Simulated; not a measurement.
All-electron atom: Al3+ in [Ne] (the NIST ground configuration). Method: non-relativistic Kohn-Sham, exchange-only LDA, spin-unpolarised, spherical densities, point nucleus; computed with a radial shooting solver on a logarithmic mesh with Libxc functionals.

Normalised radial functions P(r) = r R(r), r in bohr:

r,1s
0.01289,0.9855
0.01639,1.1973
0.02083,1.4370
0.0267,1.7072
0.03394,1.9770
0.04315,2.2329
0.05485,2.4437
0.06973,2.5703
0.08864,2.5716
0.1136,2.4079
0.1444,2.0842
0.1836,1.6324
0.2334,1.1280
0.2967,0.6663
0.3802,0.3144
0.4833,0.1182
0.6144,0.0326
0.781,0.0061
0.9929,0.0007
1.272,0.0000
1.617,0.0000
2.056,0.0000
2.614,0.0000
3.323,0.0000
4.258,0.0000
5.413,0.0000
6.882,0.0000

1s: eigenvalue -1533.8 eV, 0 radial nodes, <r> = 0.121 bohr, 90 % of the charge inside 0.216 bohr.

Time and hardware: the calculation behind this needed 3.7 s on one thread (processor not recorded).
